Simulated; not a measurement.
The dysprosium ion Dy3+, 63 electrons, occupied as [Xe] 4f9. Calculated with a radial shooting solver on a logarithmic mesh with Libxc functionals: scalar-relativistic Kohn-Sham, r2SCAN, spin-polarised, spherical densities, finite nucleus; open shells are filled with parallel spins first (spin-orbit coupling, left out, can overturn this in heavy ions); meta-GGA in the generalised Kohn-Sham scheme; Fermi nuclear charge, rms radius 5.2218 fm.

Normalised radial functions P(r) = r R(r), r in bohr:

| r | 4d down | 5p down |
|---|---|---|
| 0.003039 | 0.0002 | 0.0070 |
| 0.004021 | 0.0005 | 0.0112 |
| 0.005321 | 0.0010 | 0.0179 |
| 0.00704 | 0.0021 | 0.0282 |
| 0.009241 | 0.0044 | 0.0433 |
| 0.01223 | 0.0093 | 0.0658 |
| 0.01618 | 0.0192 | 0.0969 |
| 0.02123 | 0.0381 | 0.1350 |
| 0.0281 | 0.0747 | 0.1781 |
| 0.03717 | 0.1404 | 0.2134 |
| 0.04879 | 0.2453 | 0.2194 |
| 0.06456 | 0.4039 | 0.1683 |
| 0.08542 | 0.6000 | 0.0396 |
| 0.113 | 0.7724 | -0.1460 |
| 0.1484 | 0.8020 | -0.2956 |
| 0.1963 | 0.5496 | -0.2845 |
| 0.2597 | -0.0394 | -0.0346 |
| 0.3409 | -0.7714 | 0.3150 |
| 0.4511 | -1.3286 | 0.4797 |
| 0.5968 | -1.3890 | 0.2216 |
| 0.7834 | -1.0269 | -0.3167 |
| 1.036 | -0.5395 | -0.8082 |
| 1.371 | -0.2003 | -0.9463 |
| 1.815 | -0.0493 | -0.7308 |
| 2.382 | -0.0078 | -0.3939 |
| 3.151 | -0.0006 | -0.1359 |
| 4.17 | 0.0000 | -0.0277 |

4d down: eigenvalue -184.85 eV, 1 radial node at r = 0.256 bohr, <r> = 0.609 bohr, 90 % of the charge inside 0.914 bohr. 5p down: eigenvalue -53.434 eV, 3 radial nodes at r = 0.0911, 0.267, 0.673 bohr, <r> = 1.49 bohr, 90 % of the charge inside 2.17 bohr.

Timing: the run behind this took 0.22 s on one thread (processor not recorded).
